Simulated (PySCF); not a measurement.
The complex [Mo(NCS)6]3- (charge -3) contains Mo(III), shell d3. The structure is a PBE0-D3(BJ)/def2-SVP, IEF-PCM water geometry optimised for multiplicity 4; coordination octahedral, point group C1, metal–donor distances 2.09 Å.

The d shell alone is too small an active space for [Mo(NCS)6]3- (an active orbital has only 0.65 squared overlap with the free ion's shell): its levels, fitted parameters, g values and moments show what this model gives and aren't sound predictions.

Method (PySCF 2.14, density fitting): CASSCF(3,5) with orbitals averaged over all microstates of the shell, strongly contracted NEVPT2 on the averaged canonical orbitals; basis x2c-TZVPall on the metal, x2c-SVPall elsewhere; spin-free X2C; IEF-PCM water; spin-orbit coupling by state interaction with the mean-field operator over all roots.

CASSCF energies above the lowest CASSCF root:

```
    state  CASSCF / cm⁻¹
4A2g-like              0
 2Eg-like          12367
 2Eg-like          12367
2T1g-like          12764
2T1g-like          12766
2T1g-like          12768
2T2g-like          19863
2T2g-like          19865
2T2g-like          19866
4T2g-like          32743
4T2g-like          32744
4T2g-like          32753
4T1g-like          39995
4T1g-like          40004
4T1g-like          40012
2A1g-like          42450
2T2g-like          44750
2T2g-like          44751
2T2g-like          44758
2T1g-like          44937
2T1g-like          44938
2T1g-like          44944
```

Problem. How does dynamic correlation (SC-NEVPT2) move these states?

Solution. 
```json
{"state": "4A2g-like", "NEVPT2 / cm⁻¹": "0", "shift / cm⁻¹": "0"}
{"state": "2Eg-like", "NEVPT2 / cm⁻¹": "10674", "shift / cm⁻¹": "-1692"}
{"state": "2Eg-like", "NEVPT2 / cm⁻¹": "10675", "shift / cm⁻¹": "-1692"}
{"state": "2T1g-like", "NEVPT2 / cm⁻¹": "10881", "shift / cm⁻¹": "-1884"}
{"state": "2T1g-like", "NEVPT2 / cm⁻¹": "10882", "shift / cm⁻¹": "-1885"}
{"state": "2T1g-like", "NEVPT2 / cm⁻¹": "10879", "shift / cm⁻¹": "-1889"}
{"state": "2T2g-like", "NEVPT2 / cm⁻¹": "16909", "shift / cm⁻¹": "-2955"}
{"state": "2T2g-like", "NEVPT2 / cm⁻¹": "16919", "shift / cm⁻¹": "-2946"}
{"state": "2T2g-like", "NEVPT2 / cm⁻¹": "16920", "shift / cm⁻¹": "-2947"}
{"state": "4T2g-like", "NEVPT2 / cm⁻¹": "36103", "shift / cm⁻¹": "+3361"}
{"state": "4T2g-like", "NEVPT2 / cm⁻¹": "36105", "shift / cm⁻¹": "+3361"}
{"state": "4T2g-like", "NEVPT2 / cm⁻¹": "36114", "shift / cm⁻¹": "+3361"}
{"state": "4T1g-like", "NEVPT2 / cm⁻¹": "41355", "shift / cm⁻¹": "+1360"}
{"state": "4T1g-like", "NEVPT2 / cm⁻¹": "41369", "shift / cm⁻¹": "+1365"}
{"state": "4T1g-like", "NEVPT2 / cm⁻¹": "41380", "shift / cm⁻¹": "+1368"}
{"state": "2A1g-like", "NEVPT2 / cm⁻¹": "44496", "shift / cm⁻¹": "+2046"}
{"state": "2T2g-like", "NEVPT2 / cm⁻¹": "46156", "shift / cm⁻¹": "+1406"}
{"state": "2T2g-like", "NEVPT2 / cm⁻¹": "46157", "shift / cm⁻¹": "+1406"}
{"state": "2T2g-like", "NEVPT2 / cm⁻¹": "46166", "shift / cm⁻¹": "+1407"}
{"state": "2T1g-like", "NEVPT2 / cm⁻¹": "46278", "shift / cm⁻¹": "+1342"}
{"state": "2T1g-like", "NEVPT2 / cm⁻¹": "46279", "shift / cm⁻¹": "+1342"}
{"state": "2T1g-like", "NEVPT2 / cm⁻¹": "46286", "shift / cm⁻¹": "+1342"}
```

NEVPT2 on the d shell alone tends to put d–d bands too high for such charged or covalently bound ions.

The PySCF run behind this (19 atoms in its input) needed 3.5 min on one thread of Intel Xeon Platinum 8488C, with a peak memory of 1.2 GiB. The host was shared with other jobs, which can slow a run.
